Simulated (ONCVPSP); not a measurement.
## Building the ONCV potential for neodymium (Nd) (PBE, scalar-relativistic).

ONCVPSP 4.0.1 was run on this input:

```
# ATOM AND REFERENCE CONFIGURATION
# atsym  z   nc   nv     iexc    psfile
  Nd 60.00    9    4        4      upf
#
#   n    l    f
    1    0    2.00
    2    0    2.00
    2    1    6.00
    3    0    2.00
    3    1    6.00
    3    2   10.00
    4    0    2.00
    4    1    6.00
    4    2   10.00
    4    3    4.00
    5    0    2.00
    5    1    6.00
    6    0    2.00
#
# PSEUDOPOTENTIAL AND OPTIMIZATION
# lmax
    3
#
#   l,   rc,      ep,       ncon, nbas, qcut
    0    2.75    0.00    4    7    4.90
    1    2.45    0.00    4    8    5.00
    2    2.10    0.22    3    7    4.50
    3    1.35    0.00    3    7   14.60
#
# LOCAL POTENTIAL
# lloc, lpopt,  rc(5),   dvloc0
    4    5    0.90    4.00
#
# VANDERBILT-KLEINMAN-BYLANDER PROJECTORs
# l, nproj, debl
    0    2    0.30
    1    2    1.80
    2    2    2.20
    3    2    0.80
#
# MODEL CORE CHARGE
# icmod, fcfact, rcfact
    0    0.00    0.00
#
# LOG DERIVATIVE ANALYSIS
# epsh1, epsh2, depsh
   -3.00    5.00    0.02
#
# OUTPUT GRID
# rlmax, drl
    6.00    0.01
#
# TEST CONFIGURATIONS
# ncnf
    4
# nvcnf
#   n    l    f
    4
    4    3    4.00
    5    0    2.00
    5    1    6.00
    6    0    1.00
#
    4
    4    3    4.00
    5    0    2.00
    5    1    6.00
    6    0    0.00
#
    4
    4    3    3.00
    5    0    2.00
    5    1    6.00
    6    0    0.00
#
    4
    4    3    5.00
    5    0    2.00
    5    1    6.00
    6    0    0.00
#
```

Command:

```bash
oncvpsp.x < Nd.dat > Nd.out
```

The program printed (shortened: citation, most of the input echo, consistency checks and plot data are left out):

```
ONCVPSP  (Optimized Norm-Conservinng Vanderbilt PSeudopotential)
scalar-relativistic version 4.0.1

#   n    l    f        energy (Ha)
    1    0    2.00    -1.5950596E+03
    2    0    2.00    -2.5798917E+02
    2    1    6.00    -2.3061490E+02
    3    0    2.00    -5.5971809E+01
    3    1    6.00    -4.7340061E+01
    3    2   10.00    -3.5370641E+01
    4    0    2.00    -1.1130775E+01
    4    1    6.00    -8.3042634E+00
    4    2   10.00    -4.2877124E+00
    4    3    4.00    -6.4376688E-02
    5    0    2.00    -1.4870208E+00
    5    1    6.00    -8.1176856E-01
    6    0    2.00    -1.2869980E-01

Reference configufation results
  iterations    36
  all-electron total energy (Ha)   -9.62398475D+03

Begin loop to  construct optimized pseudo wave functions
and semi-local pseudopoentials for all angular momenta

Calculating optimized projector #   1

 for l=   0

    Fraction of norm inside rc  0.984262
    Optimizing pswf for qcut=   4.90 a_B^-1,  ecut=  11.98 Ha
    Residual kinetic energy error=  1.41D-07 Ha

    Energy error per electron        Cutoff
         Ha          eV             Ha
         0.01000     0.27211        2.48
         0.00100     0.02721        6.33
         0.00010     0.00272        8.31
         0.00001     0.00027        9.75

Calculating optimized projector #   2

 for l=   0

    Fraction of norm inside rc  0.111368
    Optimizing pswf for qcut=   4.90 a_B^-1,  ecut=  11.98 Ha
    Residual kinetic energy error=  6.46D-07 Ha

    Energy error per electron        Cutoff
         Ha          eV             Ha
         0.01000     0.27211        1.91
         0.00100     0.02721        6.20
         0.00010     0.00272        8.52
         0.00001     0.00027       10.31

   Wellstate for l =  1  n =  7
     eigenvalue =   0.9882
     asymptotic potential =   1.4882
     half-point radius =  5.0886

Calculating optimized projector #   1

 for l=   1

    Fraction of norm inside rc  0.880612
    Optimizing pswf for qcut=   5.00 a_B^-1,  ecut=  12.52 Ha
    Residual kinetic energy error=  3.90D-06 Ha

    Energy error per electron        Cutoff
         Ha          eV             Ha
         0.01000     0.27211        4.15
         0.00100     0.02721        5.40
         0.00010     0.00272        8.64
         0.00001     0.00027       11.57

Calculating optimized projector #   2

 for l=   1

    Fraction of norm inside rc  0.135768
    Optimizing pswf for qcut=   5.00 a_B^-1,  ecut=  12.52 Ha
    Residual kinetic energy error=  3.55D-05 Ha

    Energy error per electron        Cutoff
         Ha          eV             Ha
         0.01000     0.27211        4.23
         0.00100     0.02721        5.94
         0.00010     0.00272       11.25
         0.00001     0.00027       24.38

WARNING wellstate: moderately localized bound state found for n= 5 l=  2
WARNING scattering state with energy  0.05000000
WARNING will be used for the first projector

   Wellstate for l =  2  n =  6
     eigenvalue =   0.0500
     asymptotic potential =   0.5500
     half-point radius = 24.7516

   Wellstate for l =  2  n =  7
     eigenvalue =   2.2500
     asymptotic potential =   2.7500
     half-point radius =  4.0717

Calculating optimized projector #   1

 for l=   2

    Fraction of norm inside rc  0.045763
    Optimizing pswf for qcut=   4.50 a_B^-1,  ecut=  10.14 Ha
    Residual kinetic energy error=  7.21D-07 Ha

    Energy error per electron        Cutoff
         Ha          eV             Ha
         0.01000     0.27211        3.12
         0.00100     0.02721        5.18
         0.00010     0.00272        7.00
         0.00001     0.00027        8.51

Calculating optimized projector #   2

 for l=   2

    Fraction of norm inside rc  0.129138
    Optimizing pswf for qcut=   4.50 a_B^-1,  ecut=  10.14 Ha
    Residual kinetic energy error=  9.18D-05 Ha

    Energy error per electron        Cutoff
         Ha          eV             Ha
         0.01000     0.27211        6.59
         0.00100     0.02721        8.16
         0.00010     0.00272       10.06
         0.00001     0.00027       16.69

   Wellstate for l =  3  n =  5
     eigenvalue =   0.7356
     asymptotic potential =   1.2356
     half-point radius =  4.3212

Calculating optimized projector #   1

 for l=   3

    Fraction of norm inside rc  0.737514
    Optimizing pswf for qcut=  14.61 a_B^-1,  ecut= 106.69 Ha
    Residual kinetic energy error=  4.43D-05 Ha

    Energy error per electron        Cutoff
         Ha          eV             Ha
         0.01000     0.27211       67.33
         0.00100     0.02721       78.27
         0.00010     0.00272       89.77

Calculating optimized projector #   2

 for l=   3

    Fraction of norm inside rc  0.076420
    Optimizing pswf for qcut=  14.61 a_B^-1,  ecut= 106.69 Ha
    Residual kinetic energy error=  2.22D-08 Ha

    Energy error per electron        Cutoff
         Ha          eV             Ha
         0.01000     0.27211       58.80
         0.00100     0.02721       72.11
         0.00010     0.00272       82.67
         0.00001     0.00027       91.20

Construct Vanderbilt / Kleinmman-Bylander projectors

B matrix Hermiticity error, ll=   0
   1   2    8.9885E-05

  Orthonormal projector coefficients  1.3980E+01  8.5105E-01

B matrix Hermiticity error, ll=   1
   1   2   -1.4947E-04

  Orthonormal projector coefficients  1.0088E+01  7.2498E-01

B matrix Hermiticity error, ll=   2
   1   2    5.4787E-05

  Orthonormal projector coefficients  6.7713E+00  5.1926E-01

B matrix Hermiticity error, ll=   3
   1   2    1.2380E-04

  Orthonormal projector coefficients -1.1924E+01 -3.5630E+00

Pseudoatom total energy  -57.310118

Diagnostic tests using Vanderbilt-Kleinman-Bylander pseudopotentials
  1 or more projectors used as specified by nproj input data

   l    rcore       rmatch      e in        delta e   norm test  slope test

   0   2.7639347   2.8478538  -1.4870208   0.0000006   1.0001220   1.0001114
   0   2.7639347   2.8478538  -0.1286998   0.0000004   1.0000129   1.0000102

   1   2.4522693   2.5267256  -0.8117686  -0.0000012   1.0000324   1.0000353
   1   2.4522693   2.5267256   0.9882314   0.0000157   1.0000903   1.0000903

   2   2.1116340   2.1757478   0.0500000   0.0000178   1.0000802   1.0000802
   2   2.1116340   2.1757478   2.2500000  -0.0000001   1.0003074   1.0003074

   3   1.3563385   1.3975198  -0.0643767   0.0000075   1.0002193   1.0001831
   3   1.3563385   1.3975198   0.7356233  -0.0000042   1.0003898   1.0003898

 Testing for bound ghosts
   n   l    E NL Schr. Eq   E Basis Diag.   E Cutoff

       0                       -7.667850     25.07  WARNING - GHOST(-)
   1   0       -1.487020       -1.486927     25.07
   2   0       -0.128699       -0.119277     25.07

   2   1       -0.811770       -0.811755     50.53

   3   2       -0.070479       -0.052497     57.68

   4   3       -0.064369       -0.058235    160.93

 Testing for highly-localized positive-energy ghosts
       l    <radius>/rc     E Basis Diag.   E Cutoff

       1        0.567754        0.030620     50.53  WARNING - GHOST(+)

Test configuration 0

   n   l     f        eae           eps        diff
   1   0  2.0000-1595.05963554
   2   0  2.0000 -257.98917174
   2   1  6.0000 -230.61490311
   3   0  2.0000  -55.97180871
   3   1  6.0000  -47.34006124
   3   2 10.0000  -35.37064077
   4   0  2.0000  -11.13077455
   4   1  6.0000   -8.30426339
   4   2 10.0000   -4.28771236
   4   3  4.0000   -0.06437669   -0.06436915    7.53D-06
   5   0  2.0000   -1.48702078   -1.48702020    5.74D-07
   5   1  6.0000   -0.81176856   -0.81176976   -1.20D-06
   6   0  2.0000   -0.12869980   -0.12869944    3.58D-07

    Total energies and differences
      AE_ref= -9.62398475D+03  AE_tst= -9.62398475D+03  dif=  0.00D+00
      PS_ref= -5.73101183D+01  PS_tst= -5.73101183D+01  dif= -6.39D-14
      PSP excitation error=  6.39D-14

Test configuration 1

   n   l     f        eae           eps        diff
   1   0  2.0000-1595.27747701
   2   0  2.0000 -258.20594581
   2   1  6.0000 -230.83182339
   3   0  2.0000  -56.18716517
   3   1  6.0000  -47.55544773
   3   2 10.0000  -35.58615903
   4   0  2.0000  -11.34663090
   4   1  6.0000   -8.52032069
   4   2 10.0000   -4.50410251
   4   3  4.0000   -0.28104706   -0.28162965   -5.83D-04
   5   0  2.0000   -1.70631656   -1.70582326    4.93D-04
   5   1  6.0000   -1.03057301   -1.03033607    2.37D-04
   6   0  1.0000   -0.30128733   -0.30122373    6.36D-05

    Total energies and differences
      AE_ref= -9.62398475D+03  AE_tst= -9.62377116D+03  dif=  2.14D-01
      PS_ref= -5.73101183D+01  PS_tst= -5.70969685D+01  dif=  2.13D-01
      PSP excitation error=  4.39D-04

Test configuration 2

   n   l     f        eae           eps        diff
   1   0  2.0000-1595.53513128
   2   0  2.0000 -258.46193054
   2   1  6.0000 -231.08799272
   3   0  2.0000  -56.44119771
   3   1  6.0000  -47.80951793
   3   2 10.0000  -35.84041023
   4   0  2.0000  -11.60115973
   4   1  6.0000   -8.77507814
   4   2 10.0000   -4.75921651
   4   3  4.0000   -0.53560608   -0.53726476   -1.66D-03
   5   0  2.0000   -1.96352089   -1.96260383    9.17D-04
   5   1  6.0000   -1.28557034   -1.28502227    5.48D-04

    Total energies and differences
      AE_ref= -9.62398475D+03  AE_tst= -9.62337475D+03  dif=  6.10D-01
      PS_ref= -5.73101183D+01  PS_tst= -5.67005694D+01  dif=  6.10D-01
      PSP excitation error=  4.54D-04

Test configuration 3

psatom: WARNING lschvkbb convergence error n,l,iter=   4   3   3
ea(ii),et,emin,emax -6.436915E-02 -7.080607E-02 -7.080607E-02 -7.080607E-02
run_config: WARNING for fully non-local PS atom, stg. 1
 WARNING no output for configuration 4

Test configuration 4

sratom: WARNING failed to converge
run_config: WARNING  for AE atom,
 WARNING no output for configuration 5
run_config: WARNING self-consistency failed to converge
```

Note: ghosts flagged at negative energy: s at -208.7 eV; GHOST(+) flagged for p at 0.83 eV. A true bound ghost makes a file unfit for plane-wave use.

The run took about 5.6 s on one core of a shared server CPU.
